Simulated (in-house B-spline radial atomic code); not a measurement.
Whole-atom quantities along the 56-electron series, configuration [Kr] 4d10 4f10. Breit and QED terms are first order and not part of the total energy; the density at the nucleus is averaged over the nuclear charge. Computed with an all-electron radial atomic-structure program (B-spline basis): Dirac-Hartree-Fock, average of the configuration, finite nuclei.

```csv
ion,Z,E/Z² (Eh),Σ<r²> (bohr²),n(0)/Z³ (bohr⁻³),Lamb diamagnetic shielding (ppm),repulsion over attraction,Breit energy (eV),self-energy (eV),vacuum polarisation (eV),Dirac less non-relativistic energy (Eh)
Ir21+,77,-2.9803,7.34,3.6322,9954.04,0.12435,525.02,444.1,-83.594,-1038.34
Pt22+,78,-2.9975,6.9925,3.7806,10146.5,0.1229,549.15,467.12,-89.213,-1101.29
Au23+,79,-3.0145,6.6705,3.9409,10341.1,0.12146,574.11,491.17,-95.188,-1167.36
Hg24+,80,?,?,?,?,?,?,?,?,?
Tl25+,81,-3.0484,6.0932,4.2828,10737.3,0.11862,626.56,542.5,-108.27,-1309.34
Pb26+,82,?,?,?,?,?,?,?,?,?
Bi27+,83,-3.0822,5.5904,4.6613,11143.6,0.11581,682.54,598.46,-123.03,-1465.36
Po28+,84,-3.099,5.3628,4.8588,11350.7,0.11443,711.9,628.3,-131.1,-1548.98
At29+,85,?,?,?,?,?,?,?,?,?
Rn30+,86,-3.1326,4.9482,5.2658,11773.3,0.1117,773.51,691.93,-148.74,-1728.12
Fr31+,87,-3.1494,4.759,5.514,11989.4,0.11034,805.83,725.86,-158.46,-1824.2
Ra32+,88,-3.1663,4.5805,5.7657,12208.7,0.109,839.17,761.3,-168.77,-1924.69
```

(1) Fill in the row of Hg24+.

(2) Fill in the row of Pb26+.

(3) Fill in the row of At29+.

(4) With what power of Z does the column «vacuum polarisation (eV)» change over this range?

Answers

(1) E/Z² (Eh): -3.0315; Σ<r²> (bohr²): 6.3716; n(0)/Z³ (bohr⁻³): 4.1047; Lamb diamagnetic shielding (ppm): 10538; repulsion over attraction: 0.12003; Breit energy (eV): 599.9; self-energy (eV): 516.28; vacuum polarisation (eV): -101.53; Dirac less non-relativistic energy (Eh): -1236.65.

(2) E/Z² (Eh): -3.0653; Σ<r²> (bohr²): 5.8334; n(0)/Z³ (bohr⁻³): 4.466; Lamb diamagnetic shielding (ppm): 10939.1; repulsion over attraction: 0.11721; Breit energy (eV): 654.09; self-energy (eV): 569.88; vacuum polarisation (eV): -115.43; Dirac less non-relativistic energy (Eh): -1385.52.

(3) E/Z² (Eh): -3.1158; Σ<r²> (bohr²): 5.1491; n(0)/Z³ (bohr⁻³): 5.0951; Lamb diamagnetic shielding (ppm): 11560.8; repulsion over attraction: 0.11305; Breit energy (eV): 742.24; self-energy (eV): 659.45; vacuum polarisation (eV): -139.73; Dirac less non-relativistic energy (Eh): -1636.69.

(4) A fit of the logarithm of its size against log Z from Z = 77 to 88 has slope 5.26.

Time and hardware: 24 timed runs behind this took 0.06 to 1.7 s of wall time each (median 0.4 s), on one thread (processor not recorded).
